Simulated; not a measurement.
Reactions of CH6BGa, SMILES `[BH2][GaH][CH3]`.

Computed with an electronic-structure code on PBE0-D4/def2-TZVP structures; ΔE is electronic, products minus reactants. CCSD(T)/CBS is the MP2 limit (def2-TZVPP, def2-QZVPP) plus CCSD(T) − MP2 in def2-TZVPP, frozen cores. This one scheme is used for every species. For Ga, Se outer-core shells are correlated without core-valence functions, which leaves a few kJ/mol of doubt a bond. Scalar relativity is left out up to krypton. Each species was taken in one conformer, which may not be the lowest. Close contacts that the SMILES don't draw, and that count in the energies: Ga···O 2.21 Å in `OC[CH2][GaH2]`; O···Ga 2.13 Å in `B[CH]([GaH2])CO`.

Problem. Order these by ΔE at CCSD(T)/CBS, lowest first. (An estimate is asked.)
A. `[BH2][GaH][CH3]` + `C=N` → `C=[N][GaH][CH3]` + BH₃
B. `[BH2][GaH][CH3]` + `CN[SiH2][SiH3]` → `BN(C)[SiH2][SiH3]` + `[CH3][GaH2]`
C. `[BH2][GaH][CH3]` + `NC(=O)S` → `BNC(=O)S` + `[CH3][GaH2]`
D. `[BH2][GaH][CH3]` + `[SiH3][SiH2][SeH]` → `B[Se][SiH2][SiH3]` + `[CH3][GaH2]`
E. `[BH2][GaH][CH3]` + `CO[SiH2]S[SiH2]O` → `CO[SiH2]S[SiH2]OC` + `[BH2][GaH2]`
F. `[BH2][GaH][CH3]` + `OC[CH2][GaH2]` → `B[CH]([GaH2])CO` + `[CH3][GaH2]`
G. `[BH2][GaH][CH3]` + `C[SiH3]` → `[BH2][GaH][SiH2]C` + CH₄

Solution. B (-1.72 eV), C (-1.44 eV), D (-1.07 eV), F (-0.77 eV), A (-0.42 eV), G (-0.33 eV), E (+1.11 eV).

Largest T1 diagnostic: 0.016, for `BNC(=O)S`.

Wall-clock times of runs on species here (4 to 17 atoms): PBE0-D4/def2-TZVPP single point (19 runs), 0.25 to 4.9 s each on 2 to 4 threads, plus one NVIDIA H100 GPU for 3 of the runs; PBE0-D4/def2-TZVP vibrational analysis (15 runs), 1.7 s to 4.5 min each on 2 to 4 threads. They ran on various AMD EPYC, Arm Neoverse and Intel Xeon processors (where recorded). Some hosts and some GPUs were shared with other jobs. The program was a development build.
